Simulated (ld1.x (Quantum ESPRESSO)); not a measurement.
**What the settings do to the ultrasoft potential of californium (Cf)**

Base potential:

```json
{
 "Element": "Cf (Z = 98)",
 "Generator": "ld1.x (Quantum ESPRESSO) 7.5",
 "Type": "ultrasoft",
 "Functional": "revPBE",
 "Relativity": "fully relativistic",
 "Frozen core": "[Xe] 4f14 5d10",
 "Valence charge": "20",
 "Reference configuration": "5f9 6s2 6p6 6d0 7s0 7p0 (charge +3)",
 "Partial waves": "6s (bound): rcut 1.80, rcutus 2.35 bohr; 7s (bound, empty): rcut 1.80, rcutus 2.35 bohr; 6p (bound): rcut 2.20, rcutus 2.60 bohr; 7p (bound, empty): rcut 2.20, rcutus 2.60 bohr; 6d (bound, empty): rcut 2.70, rcutus 2.95 bohr; 6d channel at -0.75 Ry: rcut 2.70, rcutus 2.95 bohr; 5f (bound): rcut 1.15, rcutus 1.40 bohr; 5f channel at -1.9 Ry: rcut 1.15, rcutus 1.40 bohr",
 "Local potential": "all-electron potential smoothed inside 1.95 bohr (lloc = -1)",
 "Core correction": "Bessel-smoothed model core inside 1.30 bohr",
 "Augmentation charge": "built from norm-conserving waves at rcut, not smoothed further"
}
```

Open shells are filled in proportion to 2j + 1 (rel_dist='average').

Cutoffs, loose and tight: the cutoffs (Ry, on a coarse ladder) from which the occupation-weighted sum of valence levels, in a spherical-Bessel basis at the reference potential, stays within 10 and 1 mRy of its value at 400 Ry. They do not see the model core or the augmentation charge, which bear on the density cutoff. Test errors are all-electron minus pseudo excitation energies from the reference, over the configurations 5f10 6s2 6p6 6d0 7s2 7p0; 5f10 6s2 6p6 6d0 7s1 7p0; 5f10 6s2 6p6 6d0 7s0 7p0; 5f10 6s2 6p6 6d0.5 7s1.5 7p0; 5f8 6s2 6p6 6d0 7s0 7p0; 5f10 6s2 6p6 6d1 7s1 7p0; 5f10 6s2 6p6 6d0 7s0 7p1. A dash means not determined; rows that change the core or the reference have their own tests. The largest error is taken over the tests solved by every variant that gives reliable tests at all: 5f10 6s2 6p6 6d0 7s0 7p0; 5f10 6s2 6p6 6d0 7s1 7p0; 5f10 6s2 6p6 6d0 7s2 7p0; 5f10 6s2 6p6 6d0.5 7s1.5 7p0; 5f8 6s2 6p6 6d0 7s0 7p0.

Cutoffs are not given where the Bessel-basis levels miss the radial ones by over 6 mRy, ghosts where they miss by over 20 mRy; a channel whose overlap is not positive is not tested.

A file whose overlap is not positive is unfit for use, and its test errors describe a broken file.

| change | outcome | bound ghosts | largest test error (meV) |
| --- | --- | --- | --- |
| base | generated, overlap not positive | not determined (overlap not positive) | -2230 |
| core correction Bessel-smoothed model core inside 1.32 bohr | generated, overlap not positive | not determined (overlap not positive) | -2230 |
| functional PBE | generated, overlap not positive | not determined (overlap not positive) | -2268 |
| waves 6p (bound): rcut 2.20, rcutus 3.08 bohr; 7p (bound): rcut 2.20, rcutus 3.08 bohr | generated, overlap not positive | not determined (overlap not positive) | test run stopped at test 1 of 7 (negative rho) |
| waves 6s (bound): rcut 1.74, rcutus 1.84 bohr; 7s (bound): rcut 1.74, rcutus 1.84 bohr | generated, overlap not positive | not determined (overlap not positive) | -2065 |
| local potential all-electron potential smoothed inside 2.65 bohr (lloc = -2) | generated, misses its reference levels by 10.35 eV | not determined | test run stopped at test 1 of 7 (negative rho) |
| waves 5f (bound): rcut 1.15, rcutus 1.46 bohr; 5f channel at -1.9 Ry: rcut 1.15, rcutus 1.46 bohr | generated, overlap not positive | not determined (overlap not positive) | -2230 |
| reference 5f10 6s2 6p6 6d0 7s2 7p0 | generated, overlap not positive | not determined (overlap not positive) | test run stopped at test 4 of 7 (negative rho), 2 before it not solved |
| waves 6d (bound): rcut 2.70, rcutus 4.46 bohr; 6d channel at -0.75 Ry: rcut 2.70, rcutus 4.46 bohr | generated, overlap not positive | not determined (overlap not positive) | -2230 |
| core [Rn] 5f9, valence charge 3; reference 6d1.5 7s1.5 7p0; waves now 7s (bound): rcut 3.10, rcutus 3.55 bohr; 7s channel at 1.45 Ry: rcut 3.10, rcutus 3.55 bohr; 7p (bound): rcut 2.85, rcutus 3.95 bohr; 7p channel at 1.25 Ry: rcut 2.85, rcutus 3.95 bohr; 6d (bound): rcut 3.50, rcutus 4.05 bohr; 6d channel at -0.75 Ry: rcut 3.50, rcutus 4.05 bohr; local potential all-electron potential smoothed inside 3.30 bohr (lloc = -1); core correction Bessel-smoothed model core inside 1.75 bohr | generated, overlap not positive | not determined (overlap not positive) | test run stopped at test 1 of 7 (negative rho) |

(1) What comes out with this change to the base: all radii but the core radius scaled by about 1.08 (s 2.54, p 2.80, d 3.18, f 1.52 bohr, rcut 1.94/2.38/2.92/1.24); local potential all-electron potential smoothed inside 2.10 bohr (lloc = -1)?

Results:

(1) outcome: failed: chargeps: negative rho. Cause: the pseudo-density turned negative during the self-consistent test, most likely because a state had been found with a wrong node count and its wave set to zero before.

Time and hardware: 11 timed runs behind this (1 unconverged or failed) lasted 1.6 to 7.7 s of wall time each (median 5.3 s), on one thread (processor not recorded).
